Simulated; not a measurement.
Calculation: the program with PBE0-D3(BJ)/def2-SVP // PBE-D3(BJ)/def2-SVP. All species are isolated molecules in the gas phase. One relaxed conformer stands for a flexible species; it need not be the lowest.  In the def2 sets, heavy atoms carry core potentials.

Reference species: football cage [(HSn)11(benzylSn)O14(OH)6]2+, six-coordinate site (charge +2, multiplicity 1).

- vertical electron affinity (Delta-SCF): 6.34 eV
- HOMO: -11.27 eV
- HOMO–LUMO gap: 3.93 eV
- LUMO: -7.34 eV

Changed species: football cage [(HSn)11(trifluoromethylSn)O14(OH)6]2+, six-coordinate site (Y = trifluoromethyl; the reference has Y = benzyl).

**Question.** What does the change do to the vertical electron affinity (Delta-SCF), HOMO, HOMO–LUMO gap and LUMO?

**Answer.** the vertical electron affinity (Delta-SCF) rises by 0.27 eV, to 6.61 eV; the HOMO drops by 2.05 eV, to -13.32 eV; the HOMO–LUMO gap goes up by 1.75 eV, to 5.68 eV; the LUMO falls by 0.30 eV, to -7.64 eV.
